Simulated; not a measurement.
The numbers below are computed, except where a source is named.
Question: Coulomb parameter of the 4f shell of the promethium ion Pm+ in the model configuration [Xe] 4f5 6s1, as a second difference U = [E(n + 0.5) + E(n - 0.5) - 2 E(n)] / (0.5)^2 with all orbitals relaxed. "Bare": the charge of the atom changes with n. "Screened": the 6s shell takes up the change at fixed total charge, which measures U(4f,4f) + U(6s,6s) - 2 U(4f,6s). Code: a radial shooting solver on a logarithmic mesh with Libxc functionals. Model: scalar-relativistic Kohn-Sham, LDA (Slater exchange, Perdew-Wang correlation), spin-unpolarised, spherical densities, point nucleus. Estimate both.

Answer: U(bare) = 13.241 eV, U(screened by 6s) = 5.217 eV, against the Slater integral F0(4f,4f) = 24.685 eV with frozen orbitals.

Run times: 5 timed runs behind this needed 0.2 to 0.22 s of wall time each (median 0.21 s), on one thread (processor not recorded).
